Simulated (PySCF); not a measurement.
# Dipole response of Ra (radium, neutral)

[Rn] 6d2, high-spin 3F determinant (an excited configuration). Computed with PySCF 2.14 in aug-cc-pVTZ-X2C (10s9p7d4f, 100 functions), with scalar relativity by spin-free X2C-1e. Coupled (time-dependent) response in atomic units; α is the mean over directions.

| method | mean α (bohr³) | α xx, yy, zz | C₆ (like pair) | S(−4) |
| --- | --- | --- | --- | --- |
| PBE0 | 1159 | 1160, 1160, 1158 | 15360 | 7785000 |

S(−4) is the Cauchy moment in α(ω) = α(0) + S(−4) ω² + …

Spin-orbit coupling is absent.

α(iu) at PBE0:

```tsv
u (hartree)	α(iu) (bohr³)
0	1159
0.0500	167.1
0.100	97.43
0.200	48.84
0.300	31.08
0.500	17.57
0.750	10.92
1.00	7.551
1.50	4.286
2.00	2.796
3.00	1.491
5.00	0.6377
```

A single London oscillator, α(iu) = α/(1 + u²/ω²), gives C₆ = (3/4) ω α². Matching the computed C₆ needs ω = 4 × 15360 / (3 × 1159²) = 0.0152 hartree.

The components differ because the open shell of this determinant is not spherical; for a pure term their mean is the scalar polarisability.

Spin-orbit coupling, absent here, splits the open shell strongly.
